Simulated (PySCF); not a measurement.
[Er(NC)2]+ at several levels of theory

Computed with PySCF 2.14.0 (density fitting, no spin-orbit coupling) at the geometry relaxed with PBE0:

```xyz
5
[Er(NC)2]+ (singlet in the valence; each metal's 4f electrons, 11 of them, lie in its core potential, out of spins and levels)
Er    0.0000    0.0000   -0.5329
N     1.7240    0.0000    0.6265
C     2.7054    0.0000    1.3129
N    -1.7240    0.0000    0.6265
C    -2.7054    0.0000    1.3129
```

```json
{"level": "PBE0", "basis": "Er lcecp-1-SVP with ECP57, N def2-SVP, C def2-SVP", "state": "singlet", "HOMO (eV)": "-12.89", "gap (eV)": "4.34", "charge on Er1 (e)": "1.57", "population of f-type functions on Er1 (polarisation alone where 4f lies in the core)": "0.04", "dipole about the centre of mass (D)": "7.36", "largest force component (eV/Å)": "0.00"}
{"level": "BLYP", "basis": "the same", "state": "singlet", "HOMO (eV)": "-11.25", "gap (eV)": "1.82", "charge on Er1 (e)": "1.38", "population of f-type functions on Er1 (polarisation alone where 4f lies in the core)": "0.04", "dipole about the centre of mass (D)": "6.87", "largest force component (eV/Å)": "1.08"}
{"level": "PBE0", "basis": "Er lcecp-1-TZVP with ECP57, N def2-TZVP, C def2-TZVP", "state": "singlet", "HOMO (eV)": "-12.98", "gap (eV)": "4.48", "charge on Er1 (e)": "1.90", "population of f-type functions on Er1 (polarisation alone where 4f lies in the core)": "0.04", "dipole about the centre of mass (D)": "7.37", "largest force component (eV/Å)": "0.70"}
```

In the lcecp rows the 4f levels are missing from HOMO and gap, and the state counts the valence alone.

Charges are Mulliken's, which hang on the basis. The relaxation used the grid (50, 194), these runs (75, 302) or, all-electron (x2c bases, spin-free X2C Hamiltonian), (99, 590).

Question: What does BP86 with Er lcecp-1-SVP with ECP57, N def2-SVP, C def2-SVP give here?

Answer: state singlet, HOMO (eV) -11.47, gap (eV) 2.28, charge on Er1 (e) 1.43, population of f-type functions on Er1 (polarisation alone where 4f lies in the core) 0.04, dipole about the centre of mass (D) 6.95, largest force component (eV/Å) 1.13. Time: 3.9 s on 2 threads of Arm Neoverse V1, with other jobs on the host, from an already converged density.

In the first row's basis the gap widens with exact exchange: 1.8 to 2.3 eV for BLYP, BP86 (none); 4.3 eV for PBE0 (a fixed share).

An lcecp potential fixes the number of 4f electrons, so in runs with it no electron can move into or out of that shell.
